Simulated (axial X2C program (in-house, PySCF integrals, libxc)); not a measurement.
**Levels of DsF by electron attachment to DsF⁺ (EOM-EA-CCSD)**

Computed with an axial X2C code built on PySCF integrals: two-component X2C with atomic mean-field Coulomb and Gaunt terms, Gaussian nuclei, basis Ds dyall-acv3z, F dyall-av3z with contracted cores.

R = 1.810 Å (0.960 times 1.885 Å, the PBE0 minimum at charge 0 for the lowest determinant).

Levels of DsF obtained by attaching an electron to DsF⁺:

```json
{"Ω": "3/2", "binding energy (eV)": "9.924", "above lowest (cm⁻¹)": "0", "attached spinor": "63% Ds dπ, 26% Ds dδ", "one-particle weight": "0.93"}
{"Ω": "1/2", "binding energy (eV)": "8.919", "above lowest (cm⁻¹)": "8105", "attached spinor": "36% Ds dσ, 24% Ds pσ, 11% Ds dπ", "one-particle weight": "0.94"}
{"Ω": "1/2", "binding energy (eV)": "5.365", "above lowest (cm⁻¹)": "36765", "attached spinor": "75% Ds pπ, 9% F pπ", "one-particle weight": "0.93"}
```

This point took 42 s on 1 thread of Intel(R) Xeon(R) Processor @ 2.30GHz, with other jobs on the host.

Reference electrons by ω block (each with its −ω partner): 1/2: 32, 3/2: 17, 5/2: 8, 7/2: 2. 16 electrons of DsF⁺ correlated (inner shells frozen), 92 natural virtual spinors (a truncated set); levels can be off by some tenths of an eV. Roots sought by Ω: (1/2: 5, 3/2: 4, 5/2: 2, 7/2: 1); rows need 60 % one-particle weight and stop where some Ω has no more roots. Missing are any skipped roots, higher Ω and states of a further excitation; these come out far too high here and may in truth be low or lowest. T1 of the reference 0.034 (Lee–Taylor). The reference was not checked to be the lowest state of its species. Number of frozen shells: Ds 6 s, 5 p, 3 d, 2 f; F 1 s. Large amplitudes in the reference (orbital relaxation or multireference character) lower the reliability.
